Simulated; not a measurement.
Gas-phase electronic energies from the program, PBE0-D4/def2-TZVP geometries. CBS: MP2 limit from def2 TZ/QZ plus the TZ coupled-cluster correction, frozen cores. Functionals use def2-TZVPP. Scalar relativity is left out up to krypton. Each species was taken in one conformer, which may not be the lowest.

Reaction (formal exchange of groups at a B–Si bond): `B[SiH](C)CF` + `[NH2][ZnH]` → `[BH2][Zn][NH2]` + `C[SiH2]CF`

`B[SiH](C)CF`:

Z-matrix (Å, degrees):
```
Si
C 1 1.873
C 1 1.901 2 109.7
B 1 2.010 2 115.2 3 -126.1
H 1 1.501 2 110.1 3 115.8
H 2 1.093 1 110.3 3 59.9
H 2 1.092 1 110.9 3 179.5
H 2 1.092 1 111.3 3 -59.9
F 3 1.398 1 109.4 2 -64.9
H 3 1.095 1 111.6 2 175.8
H 3 1.095 1 112.2 2 54.5
H 4 1.197 1 122.3 2 -25.5
H 4 1.197 1 120.7 2 157.7
```

`[NH2][ZnH]`:

Cartesian coordinates in Å:
```
N -0.657 0.502 -0.116
Zn 0.720 -0.586 0.352
H -1.436 0.132 -0.641
H -0.471 1.441 -0.436
H 1.844 -1.490 0.840
```

`[BH2][Zn][NH2]`:

```xyz
7

B    -1.132    0.589    1.435
Zn    0.070   -0.029   -0.086
N     1.151   -0.563   -1.440
H    -2.176    1.147    1.245
H    -0.849    0.419    2.588
H     0.928   -0.485   -2.419
H     2.008   -1.078   -1.322
```

`C[SiH2]CF`:

```xyz
11

C     0.905    0.457    1.214
Si   -0.654    0.337    0.196
C    -0.345   -0.673   -1.378
F     0.138   -1.939   -1.049
H     0.724    0.997    2.146
H     1.692    0.979    0.665
H     1.269   -0.542    1.464
H    -1.744   -0.311    0.974
H    -1.122    1.683   -0.245
H     0.397   -0.188   -2.024
H    -1.260   -0.800   -1.965
```

```tsv
level	ΔE (kcal/mol)
r2SCAN0	-1.6
MP2/CBS(def2)	-2.9
```

(1) What does CCSD(T)/CBS give? (Estimate.)

Largest T1 diagnostic among the species: 0.016.

## Answers

(1) The calculation gave: -2.0 kcal/mol. The listed levels differ from it by 0.4, -0.9 kcal/mol.

From PBE to PBE0 (25 % exact exchange), in def2-TZVPP and without D4, ΔE moves by +0.9 kcal/mol. Leaving LDA and LC-ωPBE aside and taking each functional with its dispersion term where it has one, the values, not all of them listed here, spread over 2.5 kcal/mol, from B2PLYP to B97M-V.

CCSD(T)/CBS has its own doubt, a few kJ/mol, so smaller differences from it don't rank the levels.

Wall-clock times of runs on species here (5 to 13 atoms): LC-wPBE/def2-TZVPP single point (4 runs), 2 to 3.6 s each; PBE0-D4/def2-TZVPP single point (4 runs), 1.3 to 3.8 s each; B97M-V/def2-TZVPP single point (4 runs), 3.5 to 13 s each; PBE0-D4/def2-TZVP relaxation (4 runs), 9 to 51 s each; PBE0-D4/def2-TZVP vibrational analysis (4 runs), 24 s to 3.7 min each; CCSD(T)/def2-TZVPP single point (2 runs), 4.1 to 8.8 min each. They ran on 2 to 4 threads of Arm Neoverse V1 (where recorded). Some hosts were shared, and the program was a development build.
